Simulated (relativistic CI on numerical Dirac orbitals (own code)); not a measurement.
Line list: Electric-dipole lines, Fl108+

These numbers are calculated, not measured: Dirac-Coulomb-Breit CI, KLI orbitals optimised for each configuration, model QED (radiative potential, 1s self-energy scaled to tabulated hydrogen-like ionisation energies up to Z = 110 and extrapolated), unscaled Slater integrals (own radial code, finite nucleus).

CI space (outside the closed core 1s2): 2s2.2p2, 2s.2p3, 2p4, 2s2.2p.3s, 2s2.2p.3p, 2s2.2p.3d, 2p3.3s, 2s.2p2.3s, 2p3.3p, 2p3.3d, 2s2.2p.4s, 2s.2p2.3p, 2s2.2p.4p, 2s2.3s2, 2s2.2p.4d, 2s2.2p.4f. Levels of other configurations are missing.

| λ vac (nm) | Lower | Upper | A (s⁻¹) | E lower (10³ cm⁻¹) | E upper (10³ cm⁻¹) |
| --- | --- | --- | --- | --- | --- |
| 0.03423 | 2s2.2p2 3P_0 [1] | 2s2.2p.3d 3D°_1 [27] | 1.39e+16 | 0 | 292115 |
| 0.03752 | 2s2.2p2 1D_2 [3] | 2s.2p2.3p 3P°_2 [65] | 3.41e+15 | 100340 | 366852 |
| 0.03767 | 2s2.2p2 1D_2 [3] | 2s.2p2.3p 3D°_3 [60] | 4.38e+15 | 100340 | 365769 |
| 0.03769 | 2s2.2p2 3P_0 [1] | 2s.2p2.3p 3P°_1 [22] | 4.45e+15 | 0 | 265343 |
| 0.03820 | 2s2.2p2 1D_2 [3] | 2s2.2p.4d 3F°_3 [46] | 3.03e+15 | 100340 | 362116 |
| 0.05061 | 2s2.2p2 3P_1 [2] | 2s2.2p.3d 3P°_2 [31] | 8.30e+15 | 100280 | 297877 |
| 0.05062 | 2s2.2p2 1D_2 [3] | 2s2.2p.3d 3F°_3 [30] | 9.18e+15 | 100340 | 297877 |
| 0.06266 | 2s2.2p2 1D_2 [3] | 2s2.2p.3s 3P°_1 [17] | 2.08e+15 | 100340 | 259922 |
| 0.09337 | 2s2.2p2 3P_2 [6] | 2s.2p3 1P°_1 [33] | 2.04e+15 | 201849 | 308951 |
| 0.09367 | 2s.2p3 3P°_2 [4] | 2p4 3P_2 [14] | 1.19e+15 | 104621 | 211373 |
| 0.09390 | 2s2.2p2 3P_1 [2] | 2s.2p3 3S°_1 [12] | 2.17e+15 | 100280 | 206772 |
| 0.09394 | 2s2.2p2 1D_2 [3] | 2s.2p3 3P°_1 [13] | 1.42e+15 | 100340 | 206792 |
| 0.09398 | 2s2.2p.3s 3P°_1 [17] | 2s.2p2.3s 1D_2 [63] | 1.42e+15 | 259922 | 366325 |
| 0.09399 | 2s2.2p2 1D_2 [3] | 2s.2p3 1D°_2 [11] | 2.19e+15 | 100340 | 206735 |
| 0.09432 | 2s2.2p2 3P_0 [1] | 2s.2p3 1P°_1 [5] | 1.58e+15 | 0 | 106019 |
| 0.09447 | 2s.2p3 1D°_2 [11] | 2p4 1D_2 [35] | 2.18e+15 | 206735 | 312595 |
| 0.09460 | 2s2.2p2 3P_2 [6] | 2s.2p3 3P°_2 [32] | 1.18e+15 | 201849 | 307555 |
| 0.09492 | 2s.2p3 1P°_1 [5] | 2p4 3P_2 [14] | 1.15e+15 | 106019 | 211373 |
| 0.09545 | 2s2.2p2 1D_2 [3] | 2s.2p3 3D°_3 [9] | 3.78e+14 | 100340 | 205104 |
| 0.14075 | 2s2.2p.3p 3D_2 [24] | 2s2.2p.4d 3F°_3 [46] | 9.63e+14 | 291069 | 362116 |
| 0.14080 | 2s2.2p.3p 3P_1 [25] | 2s2.2p.4d 3P°_2 [47] | 8.35e+14 | 291102 | 362123 |
| 0.14217 | 2s2.2p.3d 3F°_2 [26] | 2s2.2p.4f 3G_3 [48] | 1.98e+15 | 291910 | 362248 |
| 0.14257 | 2s2.2p.3d 3D°_1 [27] | 2s2.2p.4f 3F_2 [49] | 1.77e+15 | 292115 | 362257 |
| 0.15264 | 2s2.2p.3d 3P°_2 [31] | 2s2.2p.4f 3D_3 [53] | 1.84e+15 | 297877 | 363390 |
| 0.15265 | 2s2.2p.3d 3F°_3 [30] | 2s2.2p.4f 3G_4 [52] | 1.94e+15 | 297877 | 363387 |
| 0.32076 | 2s.2p2.3s 5P_1 [20] | 2s.2p2.3p 3P°_2 [28] | 1.91e+14 | 264055 | 295231 |
| 0.32106 | 2s2.2p.3s 3P°_1 [17] | 2s2.2p.3p 3D_2 [24] | 1.91e+14 | 259922 | 291069 |
| 0.32351 | 2s2.2p.3p 3D_1 [18] | 2s2.2p.3d 3F°_2 [26] | 1.39e+14 | 260999 | 291910 |
| 0.78628 | 2s2.2p.4s 3P°_1 [36] | 2s2.2p.4p 3D_2 [40] | 4.52e+13 | 346508 | 359226 |
| 0.79244 | 2s2.2p.4p 3D_1 [38] | 2s2.2p.4d 3F°_2 [42] | 4.01e+13 | 346939 | 359558 |

Terms are leading LS components. Brackets give the number of a level in order of energy, since labels repeat. The list gives strong lines, with weight on those to low levels, without lines whose two gauges differ by over a factor of 2.5, among the lowest 73 of 219 levels, so that lines to higher ones, which can be the strongest, are missing. Levels whose partners in the same complex of configurations lie outside the list can be far off, and so can their lines. Rates are taken at the computed energies, electric ones in the length gauge.

At this charge energies of transitions that change n are usually good to better than 1 %, and those within a shell (Δn = 0) to a few per cent.

Question: From the table, what is the radiative lifetime of 2s2.2p.4d 3F°_3?

Answer: The listed rates from this level add up to about 3.99e+15 s⁻¹, 100 % of its decay; with all channels τ = 2.50e-16 s.

LS names give the leading component of a level, which can be under half, so a name can repeat, a term be missing and a line seem to break the LS rules.

Cost: the calculation behind this needed 0.58 s of wall time on one thread (processor not recorded).
